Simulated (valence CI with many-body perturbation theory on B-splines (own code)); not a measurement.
## Energy levels of Hs³⁺

Computed by configuration interaction combined with many-body perturbation theory (CI+MBPT): five valence electrons over a frozen Dirac-Fock core [Rn] 5f14, radial functions for each j: 7 s, 7 p, 8 d, 6 f, 4 g, 1 h, with the one-electron correlation potential Σ1, the two-electron term Σ2, the three-electron term Σ3, Breit, model QED; selected CI, second order for the rest, scaled by the run's own slope (own B-spline code, finite nucleus).

No measured levels were compared; by estimate terms of the open shell hold to 2 to 4 % of their energy, and close levels can change places; different configurations can be misplaced against each other by 1,000 to 8,000 cm⁻¹. Among the levels kept, up to 1800 cm⁻¹ of a level comes from second order outside the variational space, and about a tenth of that is noise between levels of different J, which matters for small intervals. Only levels of the ground parity were solved; by the run's estimate the other parity begins above the list, which can be wrong where configurations are misplaced.

Levels 1 to 35 of 35, with energies above the lowest level, (6d3/2^4 7s) J=1/2. "Leading %" is the weight of the configuration and term that name the level; weights of strongly mixed levels are sums over their largest components and can fall short, so below about 35 % the name and the second component can differ from the true leading terms, or belong to a minority configuration. In the jj column 3d3/2^4 stands for four electrons in 3d with j = 3/2. Lifetimes count E1, E2, E3, M1 and M2 decay at the calculated energies, and are blank where another channel may lead or the interval is too uncertain; long ones can be off by a factor of two.

| No. | Configuration | Term | J | E (cm⁻¹) | Leading % | Second component | g | Lifetime | Leading jj |
| --- | --- | --- | --- | --- | --- | --- | --- | --- | --- |
| 1 | 6d⁴7s | ⁶D | 1/2 | 0.0 | 43 | 39 % 6d⁴7s ⁴P | 2.793 |  | 6d3/2^4 7s (70 %) |
| 2 | 6d⁵ | ⁶S | 5/2 | 5396 | 39 | 29 % 6d⁵ ⁴P | 1.620 | 902 s | 6d3/2^4 6d5/2 (62 %) |
| 3 | 6d⁴7s | ⁶D | 3/2 | 9332 | 68 | 23 % 6d⁴7s ⁴P | 1.800 | 32.1 ms | 6d3/2^3 6d5/2 7s (79 %) |
| 4 | 6d⁴7s | ⁶D | 5/2 | 15670 | 70 | 6 % 6d⁴7s ⁴F | 1.517 |  | 6d3/2^3 6d5/2 7s (50 %) |
| 5 | 6d⁵ | ⁶S | 5/2 | 16420 | 25 | 23 % 6d⁵ ²F | 1.209 |  | 6d3/2^3 6d5/2^2 (51 %) |
| 6 | 6d⁵ | ⁴P | 3/2 | 18374 | 13 | 13 % 6d⁵ ⁴D | 1.095 | 54.4 ms | 6d3/2^3 6d5/2^2 (34 %) |
| 7 | 6d⁴7s | ⁶D | 7/2 | 18986 | 58 | 18 % 6d⁴7s ⁴F | 1.435 | 645 ms | 6d3/2^3 6d5/2 7s (51 %) |
| 8 | 6d⁴7s | ⁶D | 1/2 | 19280 | 32 | 16 % 6d⁴7s ⁴D | 1.755 | 13.8 ms | 6d3/2^3 6d5/2 7s (40 %) |
| 9 | 6d⁴7s | ⁶D | 9/2 | 20431 | 39 | 33 % 6d⁴7s ⁴F | 1.360 | 3.65 s | 6d3/2^3 6d5/2 7s (64 %) |
| 10 | 6d⁵ | ⁴D | 5/2 | 23497 | 28 | 11 % 6d⁴7s ⁴D | 1.221 | 61.8 ms | 6d3/2^3 6d5/2^2 (40 %) |
| 11 | 6d³7s² | ⁴F | 3/2 | 23669 | 24 | 18 % 6d⁵ ⁴D | 0.916 | 79.2 ms | 6d3/2^3 7s^2 (31 %) |
| 12 | 6d⁵ | ⁴G | 7/2 | 23859 | 34 | 19 % 6d⁵ ²F | 1.148 | 35.0 ms | 6d3/2^3 6d5/2^2 (81 %) |
| 13 | 6d⁴7s | ⁴H | 7/2 | 25669 | 27 | 14 % 6d⁴7s ²G | 0.991 | 152 ms | 6d3/2^3 6d5/2 7s (65 %) |
| 14 | 6d⁵ | ⁴G | 11/2 | 27587 | 52 | 29 % 6d⁵ ²H | 1.173 | 15.2 s | 6d3/2^3 6d5/2^2 (83 %) |
| 15 | 6d⁵ | ⁴G | 9/2 | 28159 | 49 | 14 % 6d⁵ ⁴F | 1.157 | 576 ms | 6d3/2^3 6d5/2^2 (66 %) |
| 16 | 6d⁴7s | ²D | 5/2 | 28509 | 19 | 15 % 6d⁵ ²D | 1.232 | 14.9 ms | 6d3/2^2 6d5/2^2 7s (30 %) |
| 17 | 6d⁴7s | ⁴D | 1/2 | 28700 | 31 | 22 % 6d⁵ ⁴P | 1.466 | 14.7 ms | 6d3/2^2 6d5/2^2 7s (28 %) |
| 18 | 6d⁴7s | ⁴F | 3/2 | 30052 | 18 | 16 % 6d⁵ ⁴P | 1.098 | 21.4 ms | 6d3/2^3 6d5/2 7s (28 %) |
| 19 | 6d⁴7s | ⁶D | 9/2 | 32582 | 32 | 29 % 6d⁴7s ⁴H | 1.200 | 20.4 ms | 6d3/2^2 6d5/2^2 7s (57 %) |
| 20 | 6d³7s² | ⁴F | 5/2 | 32759 | 21 | 19 % 6d⁴7s ⁴F | 1.219 | 12.5 ms | 6d3/2^2 6d5/2^3 (30 %) |
| 21 | 6d⁵ | ⁴D | 7/2 | 33070 | 17 | 16 % 6d⁴7s ⁶D | 1.193 | 20.9 ms | 6d3/2^2 6d5/2^3 (25 %) |
| 22 | 6d⁵ | ⁴D | 1/2 | 33649 | 42 | 14 % 6d⁴7s ²P | 0.930 | 6.72 ms | 6d3/2^2 6d5/2^3 (37 %) |
| 23 | 6d⁵ | ⁴D | 3/2 | 34942 | 19 | 16 % 6d⁵ ⁴F | 1.101 | 7.71 ms | 6d3/2^3 6d5/2^2 (43 %) |
| 24 | 6d⁴7s | ⁴G | 5/2 | 35205 | 25 | 12 % 6d⁴7s ²F | 0.932 | 13.4 ms | 6d3/2^2 6d5/2^2 7s (44 %) |
| 25 | 6d⁵ | ²F | 7/2 | 35618 | 26 | 19 % 6d⁵ ²G | 1.052 |  | 6d3/2^3 6d5/2^2 (51 %) |
| 26 | 6d⁵ | ⁴G | 7/2 | 36956 | 23 | 17 % 6d⁵ ⁴D | 1.098 |  | 6d3/2^2 6d5/2^3 (46 %) |
| 27 | 6d⁴7s | ⁴H | 11/2 | 37700 | 43 | 24 % 6d⁴7s ⁴G | 1.128 | 37.9 ms | 6d3/2^2 6d5/2^2 7s (70 %) |
| 28 | 6d⁴7s | ⁴G | 5/2 | 38507 | 20 | 19 % 6d⁵ ⁴G | 0.862 | 17.8 ms | 6d3/2^3 6d5/2 7s (37 %) |
| 29 | 6d⁵ | ²G | 7/2 | 39677 | 21 | 16 % 6d⁴7s ⁴F | 1.079 | 30.3 ms | 6d3/2^2 6d5/2^2 7s (55 %) |
| 30 | 6d³7s² | ²G | 9/2 | 40106 | 14 | 11 % 6d⁴7s ⁴H | 1.154 | 55.2 ms | 6d3/2^2 6d5/2^2 7s (27 %) |
| 31 | 6d⁴7s | ⁴H | 13/2 | 41838 | 62 | 29 % 6d⁴7s ²I | 1.175 | 857 ms | 6d3/2^2 6d5/2^2 7s (84 %) |
| 32 | 6d⁵ | ⁴G | 9/2 | 42073 | 22 | 19 % 6d⁵ ²G | 1.065 | 23.8 ms | 6d3/2^2 6d5/2^3 (50 %) |
| 33 | 6d⁵ | ²S | 1/2 | 42191 | 25 | 23 % 6d⁴7s ⁴P | 1.886 | 9.34 ms | 6d3/2^2 6d5/2^2 7s (33 %) |
| 34 | 6d⁴7s | ⁴F | 3/2 | 42250 | 32 | 23 % 6d⁴7s ⁴D | 0.918 | 5.53 ms | 6d3/2^2 6d5/2^2 7s (62 %) |
| 35 | 6d⁵ | ²I | 11/2 | 43239 | 39 | 27 % 6d⁴7s ⁴H | 1.084 | 18.8 ms | 6d3/2^2 6d5/2^3 (65 %) |

Where two levels of one J and parity lie close, their mixing, g and order are uncertain.

The ionisation energy to 6d⁴ ³P0 of the next ion comes out as 37.616 eV (NIST: 37.7 ± 0.5 eV (semi-empirical)). All 35 levels together are meant to be complete up to 43532 cm⁻¹.

Run time: the run behind this took 5.1 min of wall time on one thread of Arm Neoverse V1. The host was shared with other jobs, which can slow a run.
